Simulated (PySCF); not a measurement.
Choosing a molecule for a target property.

Species are written as SMILES; each is one conformer at its optimised geometry, gas phase (atoms past krypton carry core potentials, spin–orbit coupling is left out). Electronic properties by PySCF.

Dipoles, sizes and rotational constants follow the conformer. The torsions of the flexible species, by atom-mapped SMILES:
- `[BH3-:1][N+:2]#[C:3][CH2:4][C:5](=[O:6])[N:7]([CH3:8])[CH3:9]`: C3–C4–C5–O6 -122°, C4–C5–N7–C8 1°

The conformers of `O=C1[C@H]2CC[C@@H]1CC2` and `C=C1CC[C@@H](OC=O)C1` aren't listed.

(1) Wanted: lowest singlet excitation below 4.2 eV (TDDFT PBE0/def2-SVPD) and HOMO energy below -6.6 eV (PBE0/def2-SVPD), at PBE0-D3(BJ)/def2-SVP geometries. Which candidate meets both?
A. `C#CC(C)=C=S`
B. `[BH3-][N+]#CCC(=O)N(C)C`
C. `CC(C)(C)[C]#[W]([F])([F])[F]`
D. `O=C1[C@H]2CC[C@@H]1CC2`
E. `FC1(F)C(F)(F)C1(F)F`
F. `[CH3][Mg][Se]C`
G. `C=C1CC[C@@H](OC=O)C1`

(2) Wanted: HOMO–LUMO gap above 8 eV (PBE0/def2-SVPD) and lowest triplet excitation (Tamm–Dancoff) above 6 eV (TDA PBE0/def2-SVPD), at PBE0-D3(BJ)/def2-SVP geometries. Which candidate meets both?
A. `[BH3-][N+]#CCC(=O)N(C)C`
B. `O=C1[C@H]2CC[C@@H]1CC2`
C. `FC1(F)C(F)(F)C1(F)F`
D. `CC(C)(C)[C]#[W]([F])([F])[F]`
E. `C#CC(C)=C=S`

Results:

(1) C. Computed values:
```
                     species  lowest singlet excitation  HOMO energy
                 C#CC(C)=C=S                    2.14 eV     -6.25 eV
CC(C)(C)[C]#[W]([F])([F])[F]                    3.62 eV     -7.36 eV
              [CH3][Mg][Se]C                    4.03 eV     -6.14 eV
      O=C1[C@H]2CC[C@@H]1CC2                    4.31 eV     -6.85 eV
     [BH3-][N+]#CCC(=O)N(C)C                    5.47 eV     -7.70 eV
        C=C1CC[C@@H](OC=O)C1                    5.95 eV     -7.21 eV
         FC1(F)C(F)(F)C1(F)F                    7.32 eV     -9.64 eV
```

(2) C. Computed values:
```csv
species,HOMO–LUMO gap,lowest triplet excitation (Tamm–Dancoff)
C#CC(C)=C=S,3.78 eV,1.80 eV
CC(C)(C)[C]#[W]([F])([F])[F],5.71 eV,3.08 eV
O=C1[C@H]2CC[C@@H]1CC2,6.48 eV,3.74 eV
[BH3-][N+]#CCC(=O)N(C)C,6.74 eV,4.77 eV
FC1(F)C(F)(F)C1(F)F,9.18 eV,6.64 eV
```

Time and hardware: 7 timed runs behind this (TDDFT PBE0/def2-SVPD; inputs of 9 to 20 atoms) took 43 s to 4.5 min of wall time each (median 85 s), on one thread of Arm Neoverse V2 or Intel Xeon Platinum 8581C (where recorded). Some hosts were shared, so the times are rough.
